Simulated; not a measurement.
Geometry optimisation, RKS PBE-D4/STO-3G.

Input:

```yaml
crystal:
  periodic: [false, false, false]
  atoms:
    - { symbol: O, position_ang: [-1.3821, -1.1198, -0.3897] }
    - { symbol: Si, position_ang: [-0.2529, -0.1358, 0.2783] }
    - { symbol: O, position_ang: [0.5551, -1.1174, 1.3034] }
    - { symbol: O, position_ang: [-0.9663, 0.97, 1.24] }
    - { symbol: C, position_ang: [0.8589, 0.6819, -1.0005] }
    - { symbol: F, position_ang: [1.5453, -0.2504, -1.6733] }
    - { symbol: H, position_ang: [-2.1868, -0.5873, -0.6999] }
    - { symbol: H, position_ang: [1.30969, -0.70382, 1.77748] }
    - { symbol: H, position_ang: [-0.9286, 0.7941, 2.2335] }
    - { symbol: H, position_ang: [0.2813, 1.2736, -1.6814] }
    - { symbol: H, position_ang: [1.5787, 1.3461, -0.4838] }
basis:
  gaussian: { orbitals: STO-3G }
hamiltonian:
  xc: pbe
  dispersion: d4
relax:
  f_tol: 0.015
  max_steps: 40
```

Run as:

```bash
$ dft run input.yaml --threads 1 --pin off --max-ram 2048MiB --backend cpu --events-out ev --progress --plain --runs-dir out
```

**Question.** Where does it end, and by what steps?

**Answer.** It converged. Limits of this set-up: minimal basis. After 8 steps the energy has fallen by 1.113 eV; H9 moved furthest, 0.47 Å.

```tsv
step	energy less start (eV)	largest force component (eV/Å)	accepted
0	0.0000	3.490	yes
1	-0.7307	2.106	yes
2	-1.0017	1.633	yes
3	-1.0444	0.721	yes
4	-1.0655	0.622	yes
5	-1.1083	0.112	yes
6	-1.1126	0.098	yes
7	-1.1130	0.068	yes
8	-1.1133	0.010	yes
```

```xyz
11
Properties=species:S:1:pos:R:3
O -1.516 -1.168 -0.134
Si -0.216 -0.171 0.404
O 0.603 -1.309 1.407
O -0.759 1.220 1.276
C 0.855 0.671 -0.985
F 1.546 -0.224 -1.840
H -1.989 -0.571 -0.833
H 1.469 -0.807 1.665
H -1.348 0.808 2.021
H 0.181 1.337 -1.592
H 1.586 1.366 -0.485
```

Whether the end is a true minimum wasn't checked by a vibrational analysis.

Time of the run: 18 s on 1 thread of Intel(R) Xeon(R) 6975P-C (Granite Rapids), with other jobs on the host, peak memory 0.17 GiB.
